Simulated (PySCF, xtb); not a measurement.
hexamethyldisiloxane (C₆H₁₈OSi₂), SMILES C[Si](C)(C)O[Si](C)(C)C.

GFN2-xTB in xtb at its own geometry gives an orbital gap of 6.34 eV and a dipole moment of 0.39 D.

Coordinates come from a B3LYP-D3(BJ)/def2-SVP optimisation. The values are those of a single conformer.

Question: What does HF/def2-SVP in PySCF give? (The exact figures need the calculation; the answer reports its results.)

Answer: gap 15.06 eV (levels -11.07 and 3.99 eV), dipole 0.69 D.
